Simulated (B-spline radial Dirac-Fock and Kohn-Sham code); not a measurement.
**Photoelectron lines of Ra⁺ at 337 eV**

System: the Ra⁺ ion in the configuration [Rn] 6d1 (not the ground configuration).

Calculated with a radial finite-basis atomic code, using Dirac-Hartree-Slater photoionisation with all multipoles and Dirac-Fock thresholds. The asymmetry parameter β is from the dipole term alone. Kinetic energies are from the vacuum level. Open shells are spread statistically over j, without multiplet splitting.

The last column is dσ/dΩ = σ/(4π) · [1 − (β/2) P₂(cos θ)] at θ = 90° from the beam of unpolarised light.

```csv
subshell,electrons,binding (eV),kinetic (eV),σ (kb),β,dσ/dΩ (kb/sr)
N6 (4f5/2),6,299.5,37.46,244,1.93,28.8
N7 (4f7/2),8,291.6,45.42,481,1.74,54.9
O1 (5s),2,269.8,67.18,52.3,0.95,5.15
O2 (5p1/2),2,211.6,125.4,50.2,0.13,4.13
O3 (5p3/2),4,172.6,164.4,174,-0.13,13.4
O4 (5d3/2),4,84.94,252.1,73.8,-0.75,4.78
O5 (5d5/2),6,79.35,257.6,129,-0.40,9.21
P1 (6s),2,46.79,290.2,15.3,1.41,1.65
P2 (6p1/2),2,29.56,307.4,9.01,0.06,0.728
P3 (6p3/2),4,23.59,313.4,30.5,0.35,2.65
P4 (6d3/2),0.4,7.84,329.2,0.549,-0.50,0.0383
P5 (6d5/2),0.6,7.73,329.3,0.875,-0.08,0.0683
```

Branching ratios of the spin-orbit partners (statistical value in brackets): 4f 1.97 (1.33), 5p 3.47 (2.00), 5d 1.74 (1.50), 6p 3.39 (2.00), 6d 1.59 (1.50).
